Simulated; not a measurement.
`[CH3][Ge]([CH3])([CH3])[F]`, 14 atoms. Total charge 0; spin multiplicity 1. Correlated methods include outer-core shells of Ge, which these sets cover unevenly. Scalar relativity is left out up to krypton. All runs use 4 threads of an Arm Neoverse V2 on a shared host. Correlated methods freeze the cores.

Question: Give the basis size and wall time and peak host memory of each of these runs. RKS PBE0-D4/def2-QZVPP energy; RKS ωB97M-V/def2-SVP energy; RKS ωB97M-V/def2-TZVPP energy and forces; RKS r2SCAN0-D4/def2-TZVPP energy; RKS ωB97M-V/def2-QZVPP energy; RHF-CCSD(T)/def2-SVP energy; RKS PBE0-D4/def2-SVP energy; RKS PBE0-D4/def2-TZVPP energy; direct RPA on PBE orbitals/def2-TZVPP energy; RKS PBE0-D4/def2-TZVP relaxation (4 steps); RHF-CCSD(T)/def2-TZVPP energy; RHF-MP2/def2-QZVPP energy. (Best estimate.)

Answer: Computed: Other jobs shared the machine, so times are rough.

```json
{"level": "RKS PBE0-D4/def2-SVP", "job": "energy", "functions": "133", "wall time": "1.2 s", "peak host memory (GiB)": "0.61"}
{"level": "RKS PBE0-D4/def2-TZVPP", "job": "energy", "functions": "298", "wall time": "3.8 s", "peak host memory (GiB)": "0.93"}
{"level": "RKS ωB97M-V/def2-SVP", "job": "energy", "functions": "133", "wall time": "5.5 s", "peak host memory (GiB)": "0.61"}
{"level": "RKS r2SCAN0-D4/def2-TZVPP", "job": "energy", "functions": "298", "wall time": "6 s", "peak host memory (GiB)": "0.96"}
{"level": "direct RPA on PBE orbitals/def2-TZVPP", "job": "energy", "functions": "298", "wall time": "7 s", "peak host memory (GiB)": "0.84"}
{"level": "RKS PBE0-D4/def2-QZVPP", "job": "energy", "functions": "587", "wall time": "12 s", "peak host memory (GiB)": "2.7"}
{"level": "RKS ωB97M-V/def2-TZVPP", "job": "energy and forces", "functions": "298", "wall time": "15 s", "peak host memory (GiB)": "1.3"}
{"level": "RHF-CCSD(T)/def2-SVP", "job": "energy", "functions": "133", "wall time": "18 s", "peak host memory (GiB)": "0.98"}
{"level": "RKS PBE0-D4/def2-TZVP", "job": "relaxation (4 steps)", "functions": "226", "wall time": "20 s", "peak host memory (GiB)": "0.71"}
{"level": "RKS ωB97M-V/def2-QZVPP", "job": "energy", "functions": "587", "wall time": "27 s", "peak host memory (GiB)": "3"}
{"level": "RHF-MP2/def2-QZVPP", "job": "energy", "functions": "587", "wall time": "35 s", "peak host memory (GiB)": "4.9"}
{"level": "RHF-CCSD(T)/def2-TZVPP", "job": "energy", "functions": "298", "wall time": "15 min", "peak host memory (GiB)": "4.7"}
```
